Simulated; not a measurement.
A set of 12 reactions (group exchange), with CCSD(T)/CBS values in kJ/mol:

```csv
reaction,ΔE
`C=NBCCl` + `[SiH3][SeH]` → `ClC[SiH2][SeH]` + `BN=C`,6.0
`C[SiH]([SiH3])[SbH2]` + `CCCI` → `C[SiH]([SiH3])I` + `CC[CH2][SbH2]`,-63.6
`CN[AsH]C` + `CCNC` → `CC[AsH]C` + `CNNC`,88.0
`C=C[SiH2]S[SiH](F)F` + `[SiH3][SnH3]` → `C=C[SiH2][SnH3]` + `F[SiH](F)S[SiH3]`,9.9
`B[SiH2]CB[SiH3]` + `[SiH3][SiH3]` → `B[SiH2][SiH2][SiH3]` + `CB[SiH3]`,44.2
`B/C=[CH]\[GaH][SiH3]` + BH₃ → `[BH2][GaH][SiH3]` + `BC=C`,9.0
`CB/C=C/[SiH3]` + `OCCCO` → `B/C=C/[SiH3]` + `CC(O)CCO`,19.7
`NB(N)Cl` + `CCC(C)CO` → `NB(Cl)CO` + `CCC(C)N`,123.6
`OB[SiH](F)[AlH2]` + `CF` → `FC[SiH](F)[AlH2]` + `BO`,0.1
`CB1B[SiH2]1` + `[GaH3]` → `[GaH2][B]1B[SiH2]1` + CH₄,-47.4
`[SiH3][SiH]1NCN1` + `C=O` → `O=C[SiH]1NCN1` + SiH₄,1.6
`CC(=O)C(=N)Br` + CH₃OH → `N=C(Br)CO` + `CC=O`,-8.0
```

Calculated with an electronic-structure code (gas phase, PBE0-D4/def2-TZVP geometries, no zero-point term in ΔE). CBS: MP2 limit from def2 TZ/QZ plus the TZ coupled-cluster correction, frozen cores. This one scheme is used for every species. Double bonds are as drawn, so ΔE can hold a change between cis and trans. Functionals use def2-TZVPP. B3LYP here is the variant with VWN-RPA as its local correlation; programs differ in this. Elements past krypton have def2 core potentials. For As, Br, Ga, I, Sb, Se, Sn outer-core shells are correlated without core-valence functions, which leaves a few kJ/mol of doubt a bond. Scalar relativity is left out up to krypton. Each species was taken in one conformer, which may not be the lowest. Close contacts that the SMILES don't draw, and that count in the energies: H···B 1.28 Å in `B[SiH2]CB[SiH3]`.

Q: Give the mean, mean absolute and largest difference (level minus CCSD(T)/CBS, kJ/mol) for: PBE-D4, r2SCAN-D4, B3LYP-D4, ωB97X-V, r2SCAN, PBE0, HF/def2-TZVPP, SCS-MP2/def2-TZVPP, CCSD/def2-TZVPP, CCSD(T)/def2-TZVPP, SCS-MP2/def2-QZVPP, HF/CBS(def2), MP2/CBS(def2), CCSD/CBS(def2). (Best estimate.)

A: the program gave:
```json
{"level": "PBE-D4", "mean": "3.3", "mean absolute": "8.0", "largest": "26.6"}
{"level": "r2SCAN-D4", "mean": "2.5", "mean absolute": "4.0", "largest": "16.9"}
{"level": "B3LYP-D4", "mean": "0.4", "mean absolute": "4.3", "largest": "17.6"}
{"level": "ωB97X-V", "mean": "0.0", "mean absolute": "2.8", "largest": "13.2"}
{"level": "r2SCAN", "mean": "2.1", "mean absolute": "4.0", "largest": "15.7"}
{"level": "PBE0", "mean": "1.9", "mean absolute": "6.0", "largest": "12.8"}
{"level": "HF/def2-TZVPP", "mean": "-6.7", "mean absolute": "15.1", "largest": "-94.9"}
{"level": "SCS-MP2/def2-TZVPP", "mean": "-0.3", "mean absolute": "3.2", "largest": "7.8"}
{"level": "CCSD/def2-TZVPP", "mean": "-0.9", "mean absolute": "2.7", "largest": "-17.2"}
{"level": "CCSD(T)/def2-TZVPP", "mean": "0.3", "mean absolute": "1.4", "largest": "3.9"}
{"level": "SCS-MP2/def2-QZVPP", "mean": "-0.5", "mean absolute": "3.0", "largest": "-5.8"}
{"level": "HF/CBS(def2)", "mean": "-6.5", "mean absolute": "15.6", "largest": "-93.8"}
{"level": "MP2/CBS(def2)", "mean": "1.4", "mean absolute": "4.7", "largest": "19.1"}
{"level": "CCSD/CBS(def2)", "mean": "-1.2", "mean absolute": "2.7", "largest": "-14.3"}
```

The largest T1 diagnostic in the set is 0.016, for `BN=C` (customary mark 0.02).

CCSD(T)/CBS is a level of theory with its own doubt, and the functionals carry their triple-zeta basis error, so these figures describe this set and don't rank the functionals.

Wall times of runs on species here (4 to 18 atoms): PBE-D4/def2-TZVPP single point (48 runs), 0.3 to 8 s each on 2 to 4 threads, plus one NVIDIA H100 GPU for 4 of the runs; B3LYP-D4/def2-TZVPP single point (48 runs), 0.4 to 14 s each on 2 to 4 threads, plus one NVIDIA H100 GPU for 4 of the runs; wB97X-V/def2-TZVPP single point (48 runs), 0.75 to 21 s each on 2 to 4 threads, plus one NVIDIA H100 GPU for 4 of the runs; CCSD(T)/def2-QZVPP single point (9 runs), 4.6 to 87 s each on 2 threads, plus one NVIDIA H100 GPU for one of the runs; PBE0-D4/def2-TZVP relaxation (48 runs), 0.85 s to 3.8 min each on 2 to 4 threads, plus one NVIDIA H100 GPU for 5 of the runs; PBE0-D4/def2-TZVP vibrational analysis (31 runs), 1.7 s to 5.2 min each on 2 to 4 threads. They ran on various AMD EPYC, Arm Neoverse and Intel Xeon processors (where recorded). Some hosts and some GPUs were shared, and the program was a development build.
